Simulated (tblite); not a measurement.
Species: C₇H₁₃P.
Structure used (GFN2-xTB), in Å, numbered top down from 1:
```xyz
21
C7H13P angstrom
C      3.872   -0.423   -0.332
C      2.609   -0.333    0.365
C      1.547   -0.315    0.935
P      0.025   -0.076    1.796
C     -1.138   -0.928    0.598
C     -1.755    0.017   -0.435
C     -0.673    0.692   -1.271
C     -2.628    1.065    0.249
H      4.176   -1.465   -0.434
H      4.640    0.117    0.222
H      3.779    0.017   -1.325
H      0.186   -1.226    2.593
H     -1.936   -1.370    1.204
H     -0.599   -1.738    0.099
H     -2.387   -0.584   -1.101
H     -1.118    1.313   -2.045
H     -0.051    1.322   -0.635
H     -0.033   -0.049   -1.745
H     -3.430    0.592    0.812
H     -3.070    1.734   -0.486
H     -2.026    1.657    0.936
```

Calculated harmonic vibrations of the isolated species, GFN2-xTB (tblite), most abundant isotopes, no scaling. The method is semi-empirical: single wavenumbers can be off by several per cent or more. Modes of hydrogen on phosphorus can be 10 to 20 % off. One conformer, not necessarily the lowest. The optimisation stopped once no atom felt more than 0.01 eV/Å.

Lowest wavenumbers of the output (negative numbers stand for imaginary wavenumbers):
```
mode    cm-1
  1     -23.3
  2      36.7
  3      60.2
  4     112.4
  5     170.4
  6     189.9
  7     218.3
  8     249.3
```

Problem. Is this structure a minimum?

Solution. Not by this Hessian. 1 mode is imaginary beyond 20i (23i cm⁻¹), so at this level the point lies at or near a first-order saddle. The curvature is small, so loose convergence or finite differences may be the whole cause.

Problem. Which atoms move in the imaginary mode?

Solution. 23i: H10 (methyl hydrogen) 33 %, H9 (methyl hydrogen) 33 %, H11 (methyl hydrogen) 33 %. These are shares of the mass-weighted motion.

Problem. What is the remedy?

Solution. Step along that mode in both directions, optimise again with tighter thresholds and repeat the frequencies. The zero-point energy of this point (110.5 kcal/mol) counts the 56 real modes alone, and thermal corrections from it aren't those of a minimum.

The GFN2-xTB harmonic vibrations run behind this (21 atoms in its input) took 0.86 s of wall time on one thread of Arm Neoverse V1, with a peak memory of 0.18 GiB. The host was shared, so the time is rough.
